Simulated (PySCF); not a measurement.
Two species compared at the same levels of theory.

First species: C3H4FNO.
SMILES: `F[C@@H](OC)C#N`

Second species: methyl 2-furoate, C₆H₆O₃.
Cartesian coordinates in Å at the GFN2-xTB level; atoms count from 1:
```
atom  x, y, z in Å
C1     2.9745    0.0180   -0.5547
O2     1.5649    0.1359   -0.6691
C3     0.8598   -0.1898    0.4226
O4     1.3533   -0.5640    1.4591
C5    -0.5813   -0.0370    0.2102
C6    -1.6187   -0.2720    1.0821
C7    -2.7980    0.0314    0.3752
C8    -2.3942    0.4267   -0.8684
O9    -1.0661    0.3882   -0.9770
H10    3.2524   -1.0118   -0.3209
H11    3.3478    0.6690    0.2386
H12    3.3812    0.3153   -1.5178
H13   -1.5269   -0.6157    2.0913
H14   -3.8038   -0.0331    0.7357
H15   -2.9493    0.7468   -1.7287
```

Levels: CAM-B3LYP/def2-SVPD for dipole moment, HOMO energy, LUMO energy, HOMO–LUMO gap, static isotropic polarisability and electronic spatial extent ⟨r²⟩ about the centre of nuclear charge; TDDFT CAM-B3LYP/def2-SVPD for lowest singlet excitation; TDA CAM-B3LYP/def2-SVPD for lowest triplet excitation (Tamm–Dancoff); GFN2-xTB for rotational constant A and rotational constant C. Geometries: GFN2-xTB. Each structure is a single optimised conformer of the isolated species, non-relativistic unless stated; the electronic structure was computed with PySCF and density fitting.

The conformers computed, where there is a choice (atom-mapped SMILES and torsion angles):
- `[CH3:1][O:2][C@H:3]([F:4])[C:5]#[N:6]`: C1–O2–C3–F4 -68°
- `[CH3:1][O:2][C:3](=[O:4])[c:5]1[cH:6][cH:7][cH:8][o:9]1`: C1–O2–C3–O4 0°, O2–C3–C5–C6 180°

Q: Which of the two has the higher rotational constant C, and by how much?

A: The first: 1.953 GHz against 0.889 GHz, a difference of 1.064 GHz.

Q: Which of the two has the higher rotational constant A, and by how much?

A: The first: 7.663 GHz against 4.583 GHz, a difference of 3.080 GHz.

Q: Which of the two has the higher static isotropic polarisability, and by how much?

A: The second: 81.0 au against 46.1 au, a difference of 34.9 au.

Q: Which of the two has the higher HOMO energy, and by how much?

A: The second: -8.37 eV against -10.83 eV, a difference of 2.46 eV.

Q: Which has the higher LUMO energy?

A: The first: 0.70 eV against -0.24 eV, a difference of 0.94 eV.

Q: Which has the higher ⟨r²⟩?

A: The second: 1254 bohr² against 596 bohr², a difference of 658 bohr².

Q: Which of the two has the higher HOMO–LUMO gap, and by how much?

A: The first: 11.53 eV against 8.13 eV, a difference of 3.40 eV.

Q: Which of the two has the higher T1 energy, and by how much?

A: The first: 6.33 eV against 3.45 eV, a difference of 2.88 eV.

On the first: S1 lies 3.91 eV below the HOMO–LUMO gap; its leading configuration is HOMO−1→LUMO+1, weight 0.24, beside HOMO−2→LUMO, weight 0.19. In wavenumbers S1 is 61500 cm⁻¹ (1 eV = 8065.54 cm⁻¹).

On the second: The 8 singlets span 5.35 to 7.87 eV, and their oscillator strengths add up to 0.72. A dipole of 1.93 D is allowed in Cs, and pure rotational transitions are dipole-allowed.

Time and hardware: of two timed runs behind this (TDDFT CAM-B3LYP/def2-SVPD; inputs of 10 to 15 atoms), the shorter took 19 s of wall time and the longer 85 s, on one thread (processor not recorded).
